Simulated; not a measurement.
Results of a calculation; reference values are marked as such.
Numerical settings for the californium ion Cf2+, [Rn] 5f10. Code: a radial shooting solver on a logarithmic mesh with Libxc functionals. Model: scalar-relativistic Kohn-Sham, PBEsol, spin-polarised, spherical densities, point nucleus; open shells are filled with parallel spins first (spin-orbit coupling, left out, can overturn this in heavy ions). The defaults (mesh step 0.008 in ln r, mesh end at 40 bohr or more with all orbitals vanishing there, Anderson mixing 0.5 over 9 steps, residual threshold near 1e-9 with the energy settled to 1e-9 hartree or 1e-11 of itself, here a cap of 96 iterations) give E = -32937.401 hartree and 5f at -17.105 eV in 15 iterations. Run on one thread of a shared host, so times are rough (Arm Neoverse N1): 0.51 s of CPU time, 0.51 s wall, 15 iterations on 2587 mesh points. Changes against that run (0 stands for a change within the tolerance of the run):

| setting | iterations | converged | E (mhartree) | e(5f) (meV) | CPU (s) |
|---|---|---|---|---|---|
| mesh step in ln r 0.12 | 4 | no | diverged | - | 0.02 |
| mesh step in ln r 0.2 | 4 | no | diverged | - | 0.02 |
| mesh step in ln r 0.02 | 15 | yes | +0.0025 | 0 | 0.23 |
| mesh end (bohr) 5 | 16 | yes | +6.88 | +249 | 0.49 |
| mesh end (bohr) 1 | 14 | level above zero | +3.68e+05 | +4.9e+05 | 0.36 |
| residual threshold 1e-13 | 24 | yes | 0 | 0 | 0.64 |
| residual threshold 1e-05 | 12 | yes | 0 | +0.172 | 0.44 |
| mixing 0.2 | 20 | yes | 0 | 0 | 0.65 |
| linear mixing, mixing 0.2 | 89 | yes | 0 | 0 | 2.2 |
| linear mixing, mixing 0.05 | 96 | no | -19.6 | -84.4 | 2.9 |
| mixing history 3 | 20 | yes | 0 | 0 | 0.59 |
| iteration cap 5 | 5 | no | +46.5 | -1.9e+03 | 0.21 |

Settled on a wrong energy, with an occupied level pushed above zero by the early mesh end: mesh end (bohr) 1 (+368 hartree). Apart from these: settings that end as converged yet miss the energy by more than 1 mhartree: mesh end (bohr) 5 (+0.00688 hartree). A mesh that ends early acts as a hard wall.
